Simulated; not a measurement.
The dubnium ion Db3+, 102 electrons, occupied as [Xe] 4f14 5d10 5f14 6s1 6p6 6d3 (not the ground configuration). Calculated with a radial shooting solver on a logarithmic mesh with Libxc functionals: scalar-relativistic Kohn-Sham, SOGGA, spin-polarised, spherical densities, finite nucleus; open shells are filled with parallel spins first (spin-orbit coupling, left out, can overturn this in heavy ions); Fermi nuclear charge, rms radius 5.96 fm (estimated from 0.836 A^(1/3) + 0.57 fm).

Radial electron density D(r) = 4 pi r^2 rho(r):

```
   r/bohr * D(r) (the largest magnitude, 212, reaches the edge; | marks zero)
 0.001411 |                *
 0.001928 |                      *
 0.002613 |                            *
  0.00357 |                                   *
 0.004838 |                                       *
  0.00661 |                                         *
 0.008958 |                                      *
  0.01224 |                                   *
  0.01672 |                                    *
  0.02266 |                                            *
  0.03096 |                                                      *
  0.04195 |                                                    *
  0.05731 |                                            *
  0.07768 |                                                *
   0.1061 |                                                      *
    0.145 |                                       *
   0.1965 |                                      *
   0.2684 |                                      *
   0.3638 |                    *
    0.497 |               *
   0.6735 |             *
   0.9202 |       *
    1.257 |   *
    1.704 | *
    2.328 |*
    3.154 *
    4.309 *
     5.84 *
```

D(r) has 5 maxima, at r = 0.00635, 0.0346, 0.0995, 0.236, 0.547 bohr, and minima at 0.0138, 0.0611, 0.171, 0.462 bohr, inside which lie 1.79, 10.60, 30.38, 62.86 electrons.

Cost: the run behind this needed 0.49 s on one thread (processor not recorded).
